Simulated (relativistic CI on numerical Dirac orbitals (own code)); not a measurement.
## Radial parameters of Th3+

These numbers are calculated, not measured: Dirac-Coulomb-Breit CI, separate exchange-only KLI orbitals for each configuration, model QED, valence Slater integrals scaled by 0.85, P86 correlation energy added to each configuration (own radial code, finite nucleus).

Slater integrals F^k, G^k are unscaled and averaged over j, outside the closed core [Xe] 4f14 5d10 6s2; ζ comes from projecting the Hamiltonian with its Breit term on Σ l·s of the shell.

- 5f.6p6: ζ(5f) = 1090.9 cm⁻¹; <r>(5f) = 1.609, <r^2>(5f) = 3.145 (bohr units).
- 6p6.6d: ζ(6d) = 1682.5 cm⁻¹; <r>(6d) = 2.609, <r^2>(6d) = 7.673 (bohr units).
- 6p6.7p: ζ(7p) = 7617.5 cm⁻¹; <r>(7p) = 4.107, <r^2>(7p) = 18.69 (bohr units).

In this model ζ of a weakly bound d, f or g electron outside closed shells comes out too small, for d by up to a factor of two or three and at times with the wrong sign; that of an outer p electron is too small as well.

For a near-neutral ion this model can misplace configurations by up to about 10,000 cm⁻¹ (more where the count of f electrons changes) and terms by 10 to 25 % of their spread. Rates follow the energies as ν³ (E1, M1) or ν⁵ (E2), so they and the lifetimes can be off by large factors. The fine structure of a lone outer electron comes out too small, for d and f at times inverted, and misplaced configurations move strength between like terms. 20 of the 22 excited levels that our extract of the measured tables holds in this range could be paired (the sources list more); they are missed by 4059 cm⁻¹ on average and 6751 at most, and levels without a partner can miss by more.

Averages of the first 10 configurations, taken without configuration mixing, which lowers the lowest level and can move excited configurations by several eV; other configurations of the list can lie among them:

| Configuration | Parity | States | Average energy above the lowest level (eV) |
| --- | --- | --- | --- |
| 5f.6p6 | odd | 14 | 0.3 |
| 6p6.6d | even | 10 | 1.1 |
| 6p6.7s | even | 2 | 2.7 |
| 6p6.7p | odd | 6 | 8.2 |
| 6p6.5g | even | 18 | 19.5 |
| 6p6.8s | even | 2 | 14.3 |
| 6p6.7d | even | 10 | 14.4 |
| 5f.6p5.6d | even | 840 | 23.0 |
| 6p6.6f | odd | 14 | 15.4 |
| 6p6.8p | odd | 6 | 16.6 |

Time and hardware: the calculation behind this took 3 s on one thread of Intel Xeon Platinum 8259CL (Skylake/Cascade Lake). The host was shared with other jobs.
